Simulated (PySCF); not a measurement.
Structure revision by computed shifts

A compound C₆H₄F₂ gives the data below (simulated from a calculation) and was assigned the structure `Fc1ccc(F)cc1`.

13C{1H} NMR (computed): δ 171.3 (C, m, 2C), 136.2 (CH, t, J = 6.9 Hz), 115.7 (CH, m, 2C), 108.6 (CH, t, J = 22.0 Hz).

1H NMR (500 MHz, computed): δ 7.41 (tt, J = 9.3, 5.9 Hz, 1H), 6.93 (m, 2H), 6.85 (tt, J = 9.7, 2.3 Hz, 1H).

- σ from GIAO-PBE0/pcSseg-1
- J couplings at B3LYP/pcJ-1 (spin–dipole term only in couplings to heteroatoms)
- PBE0-D3(BJ)/def2-SVP geometry
- program: PySCF 2.14
- single conformer, equivalent nuclei averaged, isolated molecule, non-relativistic Hamiltonian

Chemical shifts δ = σref − σ; 1H (σ = 31.27 ppm), 13C (σ = 184.41 ppm) against TMS, all at this level.

Problem. Compare with the shifts computed for the proposed structure, pairing carbons in order of shift.

Solution. Structure with atom numbers: `[F:1][c:2]1[cH:3][cH:4][c:5]([F:6])[cH:7][cH:8]1`; H(Xn) means a hydrogen on atom n.

| atom | computed for proposal | given list | difference |
| --- | --- | --- | --- |
| C2 | 165.8 | 171.3 | -5.5 |
| C5 | 165.8 | 171.3 | -5.5 |
| C3 | 121.8 | 136.2 | -14.4 |
| C4 | 121.8 | 115.7 | +6.1 |
| C7 | 121.8 | 115.7 | +6.1 |
| C8 | 121.8 | 108.6 | +13.2 |

The rms difference is 9.3 ppm and the largest -14.4 ppm at C3 (aromatic CH). The proposal also would give 2 carbon signals, not 4. The proposal doesn't fit.

Problem. Which isomer fits?

Solution. metadifluorobenzene (SMILES Fc1cccc(F)c1).

Carbon types of the structure: 2 × C, 4 × CH, which accounts for all hydrogens. δC 171.3: aromatic carbon bearing fluorine; the electronegative substituent deshields the carbon that carries it. δC 136.2, 115.7, 108.6: aromatic CH. δH 7.41, 6.93, 6.85: hydrogen on an aromatic CH; ring-current deshielding.

Other isomers checked: Fc1ccccc1F (rms 11.6 ppm).

The shifts were computed for this structure.

C–F couplings over four or more bonds (about 3 Hz to the para carbon of a fluoroarene) are left out. Common functionals overestimate the size of one-bond C–F couplings by tens of Hz; these are unscaled. Splittings below 1 Hz are ignored in the labels, and close J values are merged. Couplings among chemically equivalent protons are left out too, so labels in AA′BB′ or AA′XX′ sets are apparent multiplicities. Unscaled 3J(H,H) at this level run about 10 % above measured values. Shifts are as computed. Against solution values, carbons near 30 ppm lie about +2 ppm off and those near 130 ppm about +5 ppm. Of 1211 compounds with measured shifts, 218 miss one by over three times the rms of a fit or turn the order of signals round; such compounds aren't used in these exercises.

Wall-clock times with 12 atoms in the input: PBE0/pcSseg-1 NMR shielding (3 runs), 12 to 15 s each; B3LYP/pcJ-1 indirect spin-spin coupling, 56 s. They ran on one thread (processor not recorded). This isn't a like-for-like benchmark.
